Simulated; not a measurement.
U4+, 88 electrons, occupied as [Rn] 5f2 (the NIST ground configuration).

Calculated with a radial shooting solver on a logarithmic mesh with Libxc functionals: non-relativistic Kohn-Sham, TPSS, spin-polarised, spherical densities, point nucleus; open shells are filled with parallel spins first (spin-orbit coupling, left out, can overturn this in heavy ions); meta-GGA in the generalised Kohn-Sham scheme; relativity is left out, which matters for an element this heavy.

Energy parts (eV):
total: -698385.14
kinetic: 698246.81
electron-nucleus: -1653210.73
Hartree: 268368.77
exchange-correlation: -11789.98

Orbitals (lengths in bohr, moments of r in powers of bohr):
| orbital | occ. | eigenvalue (eV) | <r> |
|---|---|---|---|
| 1s up | 1 | -100544.4 | 0.01643 |
| 1s down | 1 | -100544.4 | 0.01643 |
| 2s up | 1 | -17463.64 | 0.06878 |
| 2s down | 1 | -17463.63 | 0.06878 |
| 2p up | 3 | -16891.91 | 0.05801 |
| 2p down | 3 | -16891.91 | 0.05801 |
| 3s up | 1 | -4428.879 | 0.1712 |
| 3s down | 1 | -4428.601 | 0.1712 |
| 3p up | 3 | -4150.181 | 0.1624 |
| 3p down | 3 | -4149.928 | 0.1624 |
| 3d up | 5 | -3631.438 | 0.1408 |
| 3d down | 5 | -3631.254 | 0.1408 |
| 4s up | 1 | -1146.506 | 0.3654 |
| 4s down | 1 | -1146.437 | 0.3654 |
| 4p up | 3 | -1017.830 | 0.3650 |
| 4p down | 3 | -1017.747 | 0.3650 |
| 4d up | 5 | -778.7089 | 0.3614 |
| 4d down | 5 | -778.5830 | 0.3614 |
| 4f up | 7 | -448.3961 | 0.3487 |
| 4f down | 7 | -448.1590 | 0.3486 |
| 5s up | 1 | -281.0118 | 0.7560 |
| 5s down | 1 | -280.0094 | 0.7550 |
| 5p up | 3 | -231.3741 | 0.7881 |
| 5p down | 3 | -230.2540 | 0.7870 |
| 5d up | 5 | -144.7662 | 0.8751 |
| 5d down | 5 | -143.4203 | 0.8740 |
| 5f up | 2 | -47.2147 | 1.217 |
| 5f down | 0 | -45.7652 | 1.226 |
| 6s up | 1 | -71.6313 | 1.630 |
| 6s down | 1 | -70.6859 | 1.640 |
| 6p up | 3 | -56.8297 | 1.787 |
| 6p down | 3 | -56.0498 | 1.800 |

The highest occupied level is 5f up at -47.215 eV. The electron density at the nucleus is 5.622e+05 e/bohr^3. The density falls to 0.001 e/bohr^3 at r = 3.49 bohr. Spin moment in Bohr magnetons: 2. For comparison, the ionisation energy in NIST's Atomic Spectra Database is 46 eV (theoretical). In exact Kohn-Sham theory the highest level is minus the ionisation energy, but local and semilocal functionals leave it too shallow, through self-interaction and a potential that decays too fast; potentials with the right tail come closer. The spin density at the nucleus is -0.132 e/bohr^3 (1s 0.001, 2s -0.068, 3s -0.433, 4s 0.274, 5s -1.773, 6s 1.866). Virial ratio -V/T = 2.00020.

Run time: the calculation behind this took 0.27 s on one thread (processor not recorded).
